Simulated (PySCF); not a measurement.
PySCF input for Ge(F)3(OH) (F3GeHO), SMILES [OH][Ge]([F])([F])[F], PBE/def2-TZVP. Geometry: PBE-D3(BJ)/def2-SVP. This is a generated structure with no PubChem entry under its InChIKey; it may be hypothetical. Other conformers were not sampled.

```python
import numpy as np
from pyscf import gto, scf, dft, lo
from pyscf.data import radii
from pyscf.prop.polarizability import rks as pol

mol = gto.M(
    atom='''
    O     0.07566680    1.76308906    0.00000001
    Ge    0.00748930    0.00915855    0.00000000
    F    -0.81368981   -0.62843900   -1.38434177
    F     1.62482431   -0.58172641   -0.00000003
    F    -0.81368977   -0.62843903    1.38434178
    H    -0.82199463    2.14965370    0.00000003
    ''',
    basis='def2-TZVP',
    charge=0,
    spin=0,
    symmetry=True,
    max_memory=1600,
    verbose=4,
)
mf = dft.RKS(mol, xc='pbe').density_fit(auxbasis='def2-universal-jkfit')
mf.grids.level = 3
mf.conv_tol = 1e-10
mf.max_cycle = 100
mf.kernel()
mf.analyze()

# [left out here: the lines that compute and print the populations, bond orders and multipoles]
```

It prints:

```
[...]
MO #87 (A" #31), energy= 1.95960073772058 occ= 0
MO #88 (A" #32), energy= 2.00225853083674 occ= 0
MO #89 (A' #57), energy= 2.00538339284776 occ= 0
MO #90 (A' #58), energy= 2.06244636067603 occ= 0
MO #91 (A' #59), energy= 2.16229129897354 occ= 0
MO #92 (A" #33), energy= 2.18951302835878 occ= 0
MO #93 (A' #60), energy= 2.22618712008734 occ= 0
MO #94 (A' #61), energy= 2.28950581020756 occ= 0
MO #95 (A" #34), energy= 2.30445057674163 occ= 0
MO #96 (A' #62), energy= 2.30901596094738 occ= 0
MO #97 (A' #63), energy= 2.34651469951447 occ= 0
MO #98 (A" #35), energy= 2.37017544828897 occ= 0
MO #99 (A" #36), energy= 2.43816984808443 occ= 0
MO #100 (A' #64), energy= 2.46627870917958 occ= 0
MO #101 (A' #65), energy= 2.49174059847561 occ= 0
MO #102 (A" #37), energy= 2.51175393638 occ= 0
MO #103 (A' #66), energy= 2.56625089564896 occ= 0
MO #104 (A" #38), energy= 2.61577562399437 occ= 0
MO #105 (A' #67), energy= 2.6312858356529 occ= 0
MO #106 (A' #68), energy= 2.74088857995547 occ= 0
MO #107 (A" #39), energy= 2.75592388152057 occ= 0
MO #108 (A' #69), energy= 2.80448574111161 occ= 0
MO #109 (A' #70), energy= 3.10243752861022 occ= 0
MO #110 (A" #40), energy= 3.15454307757647 occ= 0
MO #111 (A" #41), energy= 3.17531231532884 occ= 0
MO #112 (A' #71), energy= 3.17630221742978 occ= 0
MO #113 (A' #72), energy= 3.18809099780817 occ= 0
MO #114 (A" #42), energy= 3.22689397603472 occ= 0
MO #115 (A' #73), energy= 3.24838660386295 occ= 0
MO #116 (A' #74), energy= 3.3796717388704 occ= 0
MO #117 (A" #43), energy= 3.38835880104736 occ= 0
MO #118 (A' #75), energy= 3.40461576647503 occ= 0
MO #119 (A' #76), energy= 3.63020620600237 occ= 0
MO #120 (A' #77), energy= 3.84098532464317 occ= 0
MO #121 (A" #44), energy= 3.89124168585472 occ= 0
MO #122 (A' #78), energy= 3.91978603268723 occ= 0
MO #123 (A' #79), energy= 4.69896383264973 occ= 0
MO #124 (A" #45), energy= 4.76743740939683 occ= 0
MO #125 (A' #80), energy= 4.77967221483753 occ= 0
MO #126 (A" #46), energy= 4.97823634034426 occ= 0
MO #127 (A' #81), energy= 4.99507740239369 occ= 0
MO #128 (A' #82), energy= 5.0688732079977 occ= 0
MO #129 (A" #47), energy= 5.11814374171207 occ= 0
MO #130 (A" #48), energy= 5.21971267771391 occ= 0
MO #131 (A' #83), energy= 5.31625149398477 occ= 0
MO #132 (A' #84), energy= 5.69770517455161 occ= 0
MO #133 (A' #85), energy= 5.95859994971352 occ= 0
MO #134 (A" #49), energy= 6.18546175993885 occ= 0
MO #135 (A" #50), energy= 6.35467641513942 occ= 0
MO #136 (A' #86), energy= 6.35971937085701 occ= 0
MO #137 (A' #87), energy= 6.65439957520922 occ= 0
MO #138 (A" #51), energy= 6.68301222126009 occ= 0
MO #139 (A" #52), energy= 6.69972192382893 occ= 0
MO #140 (A' #88), energy= 6.70406725671233 occ= 0
MO #141 (A' #89), energy= 6.70749537066367 occ= 0
MO #142 (A" #53), energy= 6.70970452411222 occ= 0
MO #143 (A" #54), energy= 6.71093786412848 occ= 0
MO #144 (A' #90), energy= 6.7119502598245 occ= 0
MO #145 (A" #55), energy= 6.71201876350738 occ= 0
MO #146 (A' #91), energy= 6.71242784626479 occ= 0
MO #147 (A' #92), energy= 6.71546092050901 occ= 0
MO #148 (A" #56), energy= 6.71871266365844 occ= 0
MO #149 (A' #93), energy= 6.73100679700776 occ= 0
MO #150 (A" #57), energy= 6.75341647718336 occ= 0
MO #151 (A' #94), energy= 6.75831348819217 occ= 0
MO #152 (A' #95), energy= 6.77172974000632 occ= 0
MO #153 (A" #58), energy= 6.77735168699805 occ= 0
MO #154 (A' #96), energy= 6.7796299562245 occ= 0
MO #155 (A" #59), energy= 6.78072090531336 occ= 0
MO #156 (A' #97), energy= 6.8127558602272 occ= 0
MO #157 (A" #60), energy= 6.81384566403776 occ= 0
MO #158 (A' #98), energy= 6.84511298256067 occ= 0
MO #159 (A' #99), energy= 6.86647532425321 occ= 0
MO #160 (A" #61), energy= 8.06933654875301 occ= 0
MO #161 (A" #62), energy= 8.09266644255696 occ= 0
MO #162 (A' #100), energy= 8.09482779211666 occ= 0
MO #163 (A" #63), energy= 8.12577331541521 occ= 0
MO #164 (A' #101), energy= 8.13131997576978 occ= 0
MO #165 (A' #102), energy= 8.16179817251035 occ= 0
MO #166 (A" #64), energy= 8.35024349121532 occ= 0
MO #167 (A" #65), energy= 8.36564558192396 occ= 0
MO #168 (A' #103), energy= 8.36888308349707 occ= 0
MO #169 (A" #66), energy= 8.39592017299824 occ= 0
MO #170 (A' #104), energy= 8.41293527538865 occ= 0
MO #171 (A' #105), energy= 8.4253195964545 occ= 0
MO #172 (A' #106), energy= 8.64840768535233 occ= 0
MO #173 (A' #107), energy= 8.72965718116532 occ= 0
MO #174 (A" #67), energy= 8.73001555950398 occ= 0
MO #175 (A' #108), energy= 43.1148153424649 occ= 0
MO #176 (A' #109), energy= 56.3538020659235 occ= 0
MO #177 (A" #68), energy= 56.4607643183051 occ= 0
MO #178 (A' #110), energy= 56.4750367603359 occ= 0
 ** Mulliken pop on meta-lowdin orthogonal AOs  **
 ** Mulliken pop  **
pop of  0 O 1s            1.99993
pop of  0 O 2s            1.68234
pop of  0 O 3s            0.00310
pop of  0 O 4s            0.00081
pop of  0 O 5s            0.00007
pop of  0 O 2px           1.55384
pop of  0 O 2py           1.51291
pop of  0 O 2pz           1.88638
pop of  0 O 3px           0.00273
pop of  0 O 3py           0.00393
pop of  0 O 3pz           0.00351
pop of  0 O 4px           0.00038
pop of  0 O 4py           0.00073
pop of  0 O 4pz           0.00017
pop of  0 O 3dxy          0.00223
pop of  0 O 3dyz          0.00116
pop of  0 O 3dz^2         0.00281
pop of  0 O 3dxz          0.00150
pop of  0 O 3dx2-y2       0.00442
pop of  0 O 4dxy          0.00017
pop of  0 O 4dyz          0.00017
pop of  0 O 4dz^2         0.00037
pop of  0 O 4dxz          0.00011
pop of  0 O 4dx2-y2       0.00040
pop of  0 O 4f-3          0.00033
pop of  0 O 4f-2          0.00002
pop of  0 O 4f-1          0.00015
pop of  0 O 4f+0          0.00014
pop of  0 O 4f+1          0.00024
pop of  0 O 4f+2          0.00001
pop of  0 O 4f+3          0.00003
pop of  1 Ge 1s           1.99998
pop of  1 Ge 2s           1.99964
pop of  1 Ge 3s           1.99883
pop of  1 Ge 4s           0.82458
pop of  1 Ge 5s           0.01502
pop of  1 Ge 6s           0.00101
pop of  1 Ge 2px          1.99995
pop of  1 Ge 2py          1.99995
pop of  1 Ge 2pz          1.99995
pop of  1 Ge 3px          1.99975
pop of  1 Ge 3py          1.99975
pop of  1 Ge 3pz          1.99976
pop of  1 Ge 4px          0.44166
pop of  1 Ge 4py          0.49028
pop of  1 Ge 4pz          0.46697
pop of  1 Ge 5px          0.01776
pop of  1 Ge 5py          0.01533
pop of  1 Ge 5pz          0.01722
pop of  1 Ge 6px          0.00016
pop of  1 Ge 6py          0.00014
pop of  1 Ge 6pz          0.00015
pop of  1 Ge 3dxy         1.99928
pop of  1 Ge 3dyz         1.99942
pop of  1 Ge 3dz^2        1.99932
pop of  1 Ge 3dxz         1.99938
pop of  1 Ge 3dx2-y2      1.99920
pop of  1 Ge 4dxy         0.00691
pop of  1 Ge 4dyz         0.00898
pop of  1 Ge 4dz^2        0.00724
pop of  1 Ge 4dxz         0.00757
pop of  1 Ge 4dx2-y2      0.00738
pop of  1 Ge 5dxy         0.00272
pop of  1 Ge 5dyz         0.00325
pop of  1 Ge 5dz^2        0.00193
pop of  1 Ge 5dxz         0.00234
pop of  1 Ge 5dx2-y2      0.00152
pop of  1 Ge 6dxy         0.00083
pop of  1 Ge 6dyz         0.00037
pop of  1 Ge 6dz^2        0.00048
pop of  1 Ge 6dxz         0.00057
pop of  1 Ge 6dx2-y2      0.00044
pop of  1 Ge 4f-3         0.00094
pop of  1 Ge 4f-2         0.00081
pop of  1 Ge 4f-1         0.00099
pop of  1 Ge 4f+0         0.00282
pop of  1 Ge 4f+1         0.00105
pop of  1 Ge 4f+2         0.00282
pop of  1 Ge 4f+3         0.00197
pop of  2 F 1s            1.99995
pop of  2 F 2s            1.87806
pop of  2 F 3s            0.00271
pop of  2 F 4s            0.00041
pop of  2 F 5s            0.00004
pop of  2 F 2px           1.87631
pop of  2 F 2py           1.89930
pop of  2 F 2pz           1.78456
pop of  2 F 3px           0.00107
pop of  2 F 3py           0.00134
pop of  2 F 3pz           0.00070
pop of  2 F 4px           0.00022
pop of  2 F 4py           0.00018
pop of  2 F 4pz           0.00043
pop of  2 F 3dxy          0.00065
pop of  2 F 3dyz          0.00148
pop of  2 F 3dz^2         0.00169
pop of  2 F 3dxz          0.00185
pop of  2 F 3dx2-y2       0.00055
pop of  2 F 4dxy          0.00011
pop of  2 F 4dyz          0.00025
pop of  2 F 4dz^2         0.00027
pop of  2 F 4dxz          0.00033
pop of  2 F 4dx2-y2       0.00009
pop of  2 F 4f-3          0.00001
pop of  2 F 4f-2          0.00004
pop of  2 F 4f-1          0.00004
pop of  2 F 4f+0          0.00003
pop of  2 F 4f+1          0.00005
pop of  2 F 4f+2          0.00003
pop of  2 F 4f+3          0.00001
pop of  3 F 1s            1.99995
pop of  3 F 2s            1.87328
pop of  3 F 3s            0.00227
pop of  3 F 4s            0.00043
pop of  3 F 5s            0.00003
pop of  3 F 2px           1.72347
pop of  3 F 2py           1.90457
pop of  3 F 2pz           1.92748
pop of  3 F 3px           0.00042
pop of  3 F 3py           0.00130
pop of  3 F 3pz           0.00119
pop of  3 F 4px           0.00052
pop of  3 F 4py           0.00016
pop of  3 F 4pz           0.00011
pop of  3 F 3dxy          0.00198
pop of  3 F 3dyz          0.00019
pop of  3 F 3dz^2         0.00088
pop of  3 F 3dxz          0.00135
pop of  3 F 3dx2-y2       0.00213
pop of  3 F 4dxy          0.00033
pop of  3 F 4dyz          0.00003
pop of  3 F 4dz^2         0.00017
pop of  3 F 4dxz          0.00020
pop of  3 F 4dx2-y2       0.00037
pop of  3 F 4f-3          0.00007
pop of  3 F 4f-2          0.00001
pop of  3 F 4f-1          0.00001
pop of  3 F 4f+0          0.00002
pop of  3 F 4f+1          0.00004
pop of  3 F 4f+2          0.00002
pop of  3 F 4f+3          0.00005
pop of  4 F 1s            1.99995
pop of  4 F 2s            1.87806
pop of  4 F 3s            0.00271
pop of  4 F 4s            0.00041
pop of  4 F 5s            0.00004
pop of  4 F 2px           1.87631
pop of  4 F 2py           1.89930
pop of  4 F 2pz           1.78456
pop of  4 F 3px           0.00107
pop of  4 F 3py           0.00134
pop of  4 F 3pz           0.00070
pop of  4 F 4px           0.00022
pop of  4 F 4py           0.00018
pop of  4 F 4pz           0.00043
pop of  4 F 3dxy          0.00065
pop of  4 F 3dyz          0.00148
pop of  4 F 3dz^2         0.00169
pop of  4 F 3dxz          0.00185
pop of  4 F 3dx2-y2       0.00055
pop of  4 F 4dxy          0.00011
pop of  4 F 4dyz          0.00025
pop of  4 F 4dz^2         0.00027
pop of  4 F 4dxz          0.00033
pop of  4 F 4dx2-y2       0.00009
pop of  4 F 4f-3          0.00001
pop of  4 F 4f-2          0.00004
pop of  4 F 4f-1          0.00004
pop of  4 F 4f+0          0.00003
pop of  4 F 4f+1          0.00005
pop of  4 F 4f+2          0.00003
pop of  4 F 4f+3          0.00001
pop of  5 H 1s            0.62095
pop of  5 H 2s            0.00740
pop of  5 H 3s            0.00585
pop of  5 H 2px           0.00092
pop of  5 H 2py           0.00118
pop of  5 H 2pz           0.00174
 [note: PySCF takes these on meta-Lowdin orbitals]
 ** Mulliken atomic charges  **
charge of    0O =     -0.66509
charge of    1Ge =      1.65168
charge of    2F =     -0.45276
charge of    3F =     -0.44302
charge of    4F =     -0.45276
charge of    5H =      0.36196
Dipole moment(X, Y, Z, Debye): -1.33060,  1.75890,  0.00000
Mulliken charges [-0.4555  1.0161 -0.2984 -0.2925 -0.2984  0.3288] spin [0. 0. 0. 0. 0. 0.]
lowdin charges [-0.1729  0.2286 -0.0872 -0.0726 -0.0872  0.1913] spin [0. 0. 0. 0. 0. 0.]
meta_lowdin charges [-0.6651  1.6517 -0.4528 -0.443  -0.4528  0.362 ] spin [0. 0. 0. 0. 0. 0.]
IAO charges [-0.7011  1.7302 -0.4725 -0.4646 -0.4725  0.3806] spin [0. 0. 0. 0. 0. 0.]
bond order O1-Ge2: Mayer 1.187, Wiberg (Lowdin) 1.570
bond order Ge2-F3: Mayer 1.050, Wiberg (Lowdin) 1.528
bond order Ge2-F4: Mayer 1.073, Wiberg (Lowdin) 1.547
bond order Ge2-F5: Mayer 1.050, Wiberg (Lowdin) 1.528
bond order O1-H6: Mayer 0.872, Wiberg (Lowdin) 1.019
dipole / D [-1.3306  1.7589  0.    ] traceless quadrupole (Buckingham) / D A [[-0.4342 -5.8248 -0.    ]
 [-5.8248  3.5156  0.    ]
 [-0.      0.     -3.0814]]
ESP charges [-0.5587  0.9322 -0.2757 -0.2261 -0.2757  0.404 ]
Isotropic polarizability 30.3992018528
Polarizability anisotropy 3.43340511125
```

The run converged.
